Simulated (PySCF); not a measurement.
**Electron correlation in At⁻ (astatine, charge -1)**

[Rn], closed-shell 1S. All numbers are calculated (PySCF 2.14, a scalar-relativistic core potential, in def2-TZVPPD with the def2 core potential (60 electrons) (7s6p4d2f, 59 functions)). Frozen: 5s2 5p6 5d10; 8 electrons correlated.

```
  level  correlation energy (mhartree)
   CCSD                        -143.44
    (T)                          -5.44
CCSD(T)                        -148.88
```

Diagnostics: T1 = 0.0074, D1 = 0.0131, largest double amplitude 0.032.

Cost of the coupled-cluster step: about 1.7 core-seconds, for 8 correlated electrons.
